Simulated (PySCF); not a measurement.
Unrelated species, one level of theory. Level of theory: TDDFT B3LYP/def2-SVPD, vertical, gas phase, core orbitals frozen in the response (PySCF 2.14.0, density-fitted response routines). Geometries: PBE0-D3(BJ)/def2-SVP; one conformer of each isolated species. Triplets are in the Tamm–Dancoff approximation. Atoms past krypton carry core potentials; spin–orbit coupling is left out. Ions are computed without counter-ions or solvent.

Problem. Rank by computed lowest singlet excitation energy, highest first.
A. `C(F)(F)[SiH3]`
B. `C#Cc1cs[cH+]s1`
C. `O=[N+]([O-])C1=CC=CC(Br)=C1`
D. `[SiH3]P[SiH3]`
E. `CC(=O)[O][Ge]([Cl])([Cl])[Cl]`
F. `C#CC(Cl)C#C`
G. `[Cl][Hf+]1234([Cl])([Cl])<-[cH]5[cH]->1[cH]->2[c-]->3(I)[cH]->45`

Solution. A (7.62 eV), D (6.02 eV), F (5.45 eV), E (5.19 eV), G (4.26 eV), C (3.87 eV), B (3.55 eV).

```json
{"SMILES": "FC(F)[SiH3]", "S1 (eV)": "7.62", "gap (eV)": "8.59", "HOMO (eV)": "-8.61", "α (au)": "44.1", "LUMO (eV)": "-0.02", "f (S1)": "0.042", "S1 mainly": "H→L (96%)"}
{"SMILES": "[SiH3]P[SiH3]", "S1 (eV)": "6.02", "gap (eV)": "6.99", "HOMO (eV)": "-7.23", "α (au)": "88.2", "LUMO (eV)": "-0.24", "f (S1)": "0.004", "S1 mainly": "H→L+1 (72%)"}
{"SMILES": "C#CC(Cl)C#C", "S1 (eV)": "5.45", "gap (eV)": "6.52", "HOMO (eV)": "-7.97", "α (au)": "72.0", "LUMO (eV)": "-1.45", "f (S1)": "0.019", "S1 mainly": "H→L (63%)"}
{"SMILES": "CC(=O)[O][Ge]([Cl])([Cl])[Cl]", "S1 (eV)": "5.19", "gap (eV)": "6.07", "HOMO (eV)": "-8.46", "α (au)": "100.1", "LUMO (eV)": "-2.40", "f (S1)": "0.022", "S1 mainly": "H→L (99%)"}
{"SMILES": "[Cl][Hf+]1234([Cl])([Cl])<-[cH]5[cH]->1[cH]->2[c-]->3(I)[cH]->45", "S1 (eV)": "4.26", "gap (eV)": "5.08", "HOMO (eV)": "-7.22", "α (au)": "165.4", "LUMO (eV)": "-2.14", "f (S1)": "0.002", "S1 mainly": "H→L (93%)"}
{"SMILES": "O=[N+]([O-])c1cccc(Br)c1", "S1 (eV)": "3.87", "gap (eV)": "4.48", "HOMO (eV)": "-7.56", "α (au)": "109.9", "LUMO (eV)": "-3.08", "f (S1)": "0.020", "S1 mainly": "H→L (96%)"}
{"SMILES": "C#Cc1cs[cH+]s1", "S1 (eV)": "3.55", "gap (eV)": "4.08", "HOMO (eV)": "-11.98", "α (au)": "88.9", "LUMO (eV)": "-7.91", "f (S1)": "0.049", "S1 mainly": "H→L (98%)"}
```

H and L stand for HOMO and LUMO.

- `FC(F)[SiH3]`: Löwdin shares by element: HOMO fluorine 39%, carbon 27%, silicon 18% (atoms not listed hold the other 16%); LUMO silicon 36%, hydrogen 21% or more, carbon 17% (atoms not listed hold the other 26%).
- `[SiH3]P[SiH3]`: Löwdin shares by element: HOMO phosphorus 63%, silicon 22%, hydrogen 6% or more; LUMO silicon 40%, phosphorus 20%, hydrogen 9% or more (atoms not listed hold the other 31%).
- `C#CC(Cl)C#C`: Löwdin shares by element: HOMO carbon 80% or more (atoms not listed hold the other 20%); LUMO carbon 42% or more, chlorine 34% (atoms not listed hold the other 24%).
- `CC(=O)[O][Ge]([Cl])([Cl])[Cl]`: Löwdin shares by element: HOMO oxygen 75%, carbon 15%; LUMO chlorine 65%, germanium 21%.
- `[Cl][Hf+]1234([Cl])([Cl])<-[cH]5[cH]->1[cH]->2[c-]->3(I)[cH]->45`: for S1 the Löwdin share of hafnium is at most 8% in HOMO and 52% in LUMO (ligand-to-metal charge transfer by this measure).
- `O=[N+]([O-])c1cccc(Br)c1`: Löwdin shares by element: HOMO bromine 40%, carbon 39% or more (atoms not listed hold the other 21%); LUMO oxygen 39%, nitrogen 24%, carbon 9% or more (atoms not listed hold the other 28%).
- `C#Cc1cs[cH+]s1`: Löwdin shares by element: HOMO carbon 80% or more (atoms not listed hold the other 20%); LUMO sulfur 49%, carbon 41% or more.

Timing: 7 timed runs behind this (TDDFT B3LYP/def2-SVPD; inputs of 8 to 14 atoms) took 18 s to 8.9 min of wall time each (median 71 s), on one thread of various AMD EPYC, Arm Neoverse and Intel Xeon processors (where recorded). Some hosts were shared with other jobs.
